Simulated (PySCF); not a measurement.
C₂H₅N, charge +1, doublet, geometry from GFN2-xTB (a state made from the parent by changing its charge; the spin is typed, not shown lowest).

Input for PySCF:
```python
from pyscf import gto, scf, dft

mol = gto.M(
    atom='''
C     1.201570   -0.255639    0.050208
N    -0.073613    0.195773    0.078063
C    -1.277800    0.163281   -0.102305
H     1.820848    0.425783   -0.546726
H     1.598021   -0.303580    1.072312
H     1.292168   -1.265550   -0.392280
H    -1.824553   -0.676182   -0.555725
H    -1.913813    1.003263    0.188565
''',
    basis='pcseg-1',
    charge=1,
    spin=1,
    verbose=3,
)

mf = dft.UKS(mol)
mf.xc = 'blyp'
mf.kernel()
```

Estimate the Mulliken (on the basis functions themselves) charges in atom order that PySCF with BLYP/pcseg-1 returns for this input.

C1 0.04, N2 -0.16, C3 0.15, H4 0.18, H5 0.18, H6 0.19, H7 0.21, H8 0.21

What HOMO energy does BLYP/pcseg-1 give?

-13.21 eV

What nuclear repulsion energy does BLYP/pcseg-1 give?

72.9094 Eh

What is the computed <S^2> (BLYP/pcseg-1)?

0.755

What is the computed total energy (BLYP/pcseg-1)?

-133.531875 Ha

What is the computed number of basis functions (BLYP/pcseg-1)?

67

These values belong to the state on which the SCF converged, which isn't shown to be the lowest.
